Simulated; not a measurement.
Reactions of ClH2InSe, SMILES `[Cl][InH][SeH]`.

Program: an electronic-structure code. Geometries: PBE0-D4/def2-TZVP. ΔE: electronic, gas phase. CBS: MP2 limit from def2 TZ/QZ plus the TZ coupled-cluster correction, frozen cores. This one scheme is used for every species. Functionals use def2-TZVPP. Elements past krypton have def2 core potentials. For Br, Ge, In, Se, Zr outer-core shells are correlated without core-valence functions, which leaves a few kJ/mol of doubt a bond. Scalar relativity is left out up to krypton. Each species was taken in one conformer, which may not be the lowest.

| reaction | MP2/CBS(def2) (kcal/mol) | r2SCAN-D4 (kcal/mol) | HF/CBS(def2) (kcal/mol) | B2PLYP (kcal/mol) | CCSD(T)/CBS(def2) (kcal/mol) |
| --- | --- | --- | --- | --- | --- |
| `[Cl][InH][SeH]` + `C#C[SiH](F)F` → `[F][In]([Cl])[SeH]` + `C#C[SiH2]F` | 24.7 | 24.8 | 26.3 | 24.3 | 24.6 |
| `[Cl][InH][SeH]` + `CCO` → `CC[O][InH][Cl]` + H₂Se | 19.3 | 18.9 | 22.5 | 19.0 | 18.5 |
| `[Cl][InH][SeH]` + `C[O][In]([OH])[Br]` → `C[Se][InH][Cl]` + `[OH][In]([OH])[Br]` | -15.7 | -12.8 | -9.4 | -12.6 | -13.7 |
| `[Cl][InH][SeH]` + `[SeH][SiH2][SeH]` → `[SeH][SiH]([SeH])[SeH]` + `[Cl][InH2]` | 11.5 | 11.1 | 15.1 | 12.6 | 11.9 |
| `[Cl][InH][SeH]` + `C[B](C)[GeH3]` → `CB(C)[SeH]` + `[Cl][InH][GeH3]` | -9.6 | -9.1 | -6.9 | -9.3 | -8.8 |
| `[Cl][InH][SeH]` + `O=C=N[SiH3]` → `O=C=[N][InH][Cl]` + `[SiH3][SeH]` | 17.9 | 18.4 | 20.1 | 18.9 | 17.2 |
| `[Cl][InH][SeH]` + `CBF` → `[Cl][InH2]` + `CB(F)[SeH]` | 12.3 | 9.3 | 13.9 | 11.3 | 11.4 |
| `[Cl][InH][SeH]` + `C=CC` → `C=C[CH2][InH][Cl]` + H₂Se | 29.2 | 29.8 | 34.8 | 30.3 | 29.4 |
| `[Cl][InH][SeH]` + `C[O][Zr]([OH])([NH]C(C)C)[O]C` → `C[O][Zr]([OH])([SeH])[O]C` + `CC(C)[NH][InH][Cl]` | 8.2 | 10.2 | 10.7 | 9.4 | 9.0 |
| `[Cl][InH][SeH]` + `B[CH2][GeH3]` → `[SeH][InH2]` + `B[CH](Cl)[GeH3]` | 49.3 | 47.4 | 52.4 | 48.2 | 48.1 |

Largest T1 diagnostic: 0.016, for `O=C=[N][InH][Cl]`.

Wall times of runs on species here (3 to 25 atoms): PBE0-D4/def2-TZVPP single point (29 runs), 0.56 to 12 s each on 2 to 4 threads, plus one NVIDIA H100 GPU for 3 of the runs; PBE0-D4/def2-TZVP vibrational analysis (23 runs), 4.5 s to 4.4 min each on 2 to 4 threads, plus one NVIDIA H100 GPU for one of the runs. They ran on various AMD EPYC, Arm Neoverse and Intel Xeon processors (where recorded). Some hosts and some GPUs were shared with other jobs. The program was a development build.
